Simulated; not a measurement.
Program: an electronic-structure code. Geometries: PBE0-D4/def2-TZVP. ΔE: electronic, gas phase. CCSD(T)/CBS is the MP2 limit (def2-TZVPP, def2-QZVPP) plus CCSD(T) − MP2 in def2-TZVPP, frozen cores. DFT in def2-TZVPP. B3LYP here is the variant with VWN-RPA as its local correlation; programs differ in this. One conformer a species, not always the lowest.

`C[SiH](F)N[SiH2]O` + `C[SiH2]BO` → `C[SiH2][SiH](C)F` + `OBN[SiH2]O`  (redistribution)

`C[SiH](F)N[SiH2]O`:

Z-matrix (Å, degrees):
```
C
Si 1 1.849
H 1 1.093 2 110.8
H 1 1.092 2 110.4 3 -119.6
H 1 1.092 2 111.0 3 120.4
F 2 1.607 1 108.0 3 63.9
N 2 1.716 1 110.1 3 -56.6
H 2 1.483 1 114.1 3 -179.8
Si 7 1.724 2 128.3 1 23.5
H 7 1.010 2 116.3 1 -163.6
O 9 1.645 7 112.4 2 51.7
H 9 1.480 7 112.2 2 -63.9
H 9 1.487 7 105.7 2 174.9
H 11 0.959 9 117.3 7 53.5
```

`C[SiH2]BO`:

```xyz
11

C     0.375    0.465   -1.587
Si    0.037    0.895    0.208
B    -0.349   -0.715    1.376
O    -0.353   -1.945    0.809
H     1.241   -0.196   -1.667
H    -0.480   -0.054   -2.025
H     0.573    1.360   -2.181
H     1.203    1.632    0.785
H    -1.125    1.833    0.297
H    -0.577   -0.620    2.557
H    -0.545   -2.655    1.428
```

`C[SiH2][SiH](C)F`:

Z-matrix (Å, degrees):
```
C
Si 1 1.876
H 1 1.092 2 110.9
H 1 1.092 2 110.5 3 120.1
H 1 1.092 2 110.7 3 -120.2
Si 2 2.346 1 112.0 3 -179.5
H 2 1.493 1 110.4 3 60.5
H 2 1.492 1 110.4 3 -57.7
F 6 1.614 2 108.2 1 55.5
C 6 1.861 2 113.4 1 176.0
H 6 1.492 2 110.5 1 -60.4
H 10 1.093 6 110.8 2 -178.1
H 10 1.092 6 111.3 2 -57.3
H 10 1.094 6 110.0 2 62.4
```

`OBN[SiH2]O`:

Z-matrix (Å, degrees):
```
Si
O 1 1.643
N 1 1.716 2 109.4
H 1 1.487 2 108.9 3 -122.0
H 1 1.490 2 111.1 3 117.5
H 2 0.958 1 117.8 3 155.6
B 3 1.427 1 129.9 2 108.4
H 3 1.010 1 116.1 2 -68.5
O 7 1.360 3 123.9 1 2.3
H 7 1.197 3 119.4 1 -177.9
H 9 0.962 7 114.2 3 0.4
```

```csv
level,ΔE (kJ/mol),difference from CCSD(T)/CBS
PBE-D4,-50.3,-11.6
r2SCAN-D4,-45.2,-6.5
PBE0-D4,-48.0,-9.3
B3LYP-D4,-42.9,-4.2
ωB97X-V,-39.6,-0.9
ωB97M-V,-37.6,1.1
B2PLYP,-42.1,-3.4
PBE,-52.6,-13.9
r2SCAN,-45.8,-7.1
PBE0,-50.1,-11.4
B3LYP,-46.5,-7.8
HF/def2-TZVPP,-39.5,-0.8
MP2/def2-TZVPP,-37.1,1.6
SCS-MP2/def2-TZVPP,-36.0,2.7
CCSD/def2-TZVPP,-37.7,1.0
CCSD(T)/def2-TZVPP,-38.2,0.5
HF/def2-QZVPP,-39.2,-0.5
MP2/def2-QZVPP,-37.3,1.4
SCS-MP2/def2-QZVPP,-36.3,2.4
HF/CBS(def2),-39.1,-0.4
MP2/CBS(def2),-37.7,1.0
CCSD/CBS(def2),-38.3,0.4
CCSD(T)/CBS,-38.7,0
```

Largest T1 diagnostic among the species: 0.013.

The D4 term adds +3.6 kJ/mol with B3LYP and +2.1 kJ/mol with PBE0; it sums over pairs of atoms, weighted by their polarisabilities, and B3LYP, whose exchange is more repulsive, gets the larger term.

CCSD(T)/CBS has its own doubt, a few kJ/mol and more with outer-core shells, so smaller differences from it don't rank the levels.

Wall times of runs on species here (11 to 14 atoms): PBE0-D4/def2-TZVPP single point (4 runs), 1.9 to 3.7 s each on 2 to 4 threads, plus one NVIDIA H100 GPU for one of the runs; B3LYP-D4/def2-TZVPP single point (4 runs), 3.1 to 6 s each on 2 to 4 threads, plus one NVIDIA H100 GPU for one of the runs; MP2/def2-QZVPP single point (4 runs), 3.9 to 28 s each on 2 to 4 threads, plus one NVIDIA H100 GPU for one of the runs; CCSD(T)/def2-TZVPP single point (4 runs), 4.3 s to 7.1 min each on 2 to 4 threads, plus one NVIDIA H100 GPU for one of the runs. They ran on various AMD EPYC and Arm Neoverse processors. The hosts and some GPUs were shared, so the times are rough. The program was a development build.
